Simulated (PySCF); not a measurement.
C₅H₁₄NSi, SMILES C[CH]N([SiH3])C(C)C, doublet (GFN2-xTB optimised geometry):

```
21

C      0.352     1.938    -1.804
C      0.981     0.970    -0.878
N      0.243     0.205     0.000
Si    -1.493     0.205     0.000
C      1.010    -0.725     0.817
C      0.884    -0.393     2.304
C      0.622    -2.176     0.538
H      0.003     2.847    -1.296
H      1.075     2.241    -2.560
H     -0.513     1.497    -2.301
H      2.039     1.040    -0.692
H     -2.064    -0.511    -1.157
H     -1.936    -0.478     1.214
H     -1.964     1.590     0.000
H      2.064    -0.603     0.536
H      1.565    -1.015     2.881
H     -0.129    -0.567     2.654
H      1.136     0.651     2.474
H      0.687    -2.378    -0.528
H     -0.393    -2.375     0.869
H      1.299    -2.847     1.062
```

Level of theory: unrestricted CAM-B3LYP/def2-SVP (PySCF 2.14.0).

Task: What are the frontier orbital energies (α orbitals alone; a β orbital can be the lowest empty one) and the dipole moment?

Result: HOMO-2 -10.62 eV, HOMO-1 -9.60 eV, HOMO -4.95 eV, LUMO 2.30 eV, LUMO+1 2.84 eV; dipole moment 0.84 D.

On the same geometry PySCF with unrestricted PBE/def2-SVP gives HOMO-2 -7.81 eV, HOMO-1 -6.73 eV, HOMO -2.39 eV, LUMO 0.37 eV, LUMO+1 0.84 eV; dipole moment 0.91 D.

Meta-Löwdin charges at CAM-B3LYP/def2-SVP: C1 -0.29, C2 -0.12, N3 -0.37, Si4 0.63, C5 0.07, C6 -0.29, C7 -0.30, H8 0.09, H9 0.11, H10 0.09, H11 0.08, H12 -0.13, H13 -0.11, H14 -0.11, H15 0.09, H16 0.09, H17 0.09, H18 0.10, H19 0.10, H20 0.09, H21 0.10.
